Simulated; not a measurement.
Results of a calculation; reference values are marked as such.
Lr III, configuration [Rn] 5f14 7s1. Level of theory: Dirac Kohn-Sham, Slater X-alpha with alpha = 0.945, spin-unpolarised, spherical densities, point nucleus (a radial shooting solver on a logarithmic mesh with Libxc functionals).

Unscreened Slater integrals over Kohn-Sham orbitals (eV). Large and small components are both included.

integral,value
"F0(7s1/2,7s1/2)",8.5693
"F0(7s1/2,5f7/2)",10.821
"G3(7s1/2,5f7/2)",0.59611
"F0(7s1/2,5f5/2)",10.849
"G3(7s1/2,5f5/2)",0.56533
"F0(7s1/2,6p3/2)",10.269
"G1(7s1/2,6p3/2)",1.5189
"F0(5f7/2,5f7/2)",25.592
"F2(5f7/2,5f7/2)",12.723
"F4(5f7/2,5f7/2)",8.3335
"F6(5f7/2,5f7/2)",6.1317
"F0(5f7/2,5f5/2)",25.967
"F2(5f7/2,5f5/2)",12.917
"F4(5f7/2,5f5/2)",8.4660
"G2(5f7/2,5f5/2)",12.890
"G4(5f7/2,5f5/2)",8.4518
"G6(5f7/2,5f5/2)",6.2219
"F0(5f7/2,6p3/2)",18.585
"F2(5f7/2,6p3/2)",7.5996
"G2(5f7/2,6p3/2)",4.3294
"G4(5f7/2,6p3/2)",3.2779
"F0(5f5/2,5f5/2)",26.359
"F2(5f5/2,5f5/2)",13.132
"F4(5f5/2,5f5/2)",8.6160
"F0(5f5/2,6p3/2)",18.710
"F2(5f5/2,6p3/2)",7.4883
"G2(5f5/2,6p3/2)",4.0786
"G4(5f5/2,6p3/2)",3.1174
"F0(6p3/2,6p3/2)",15.963
"F2(6p3/2,6p3/2)",8.7330

The run behind this took 0.16 s of wall time on one thread (processor not recorded).
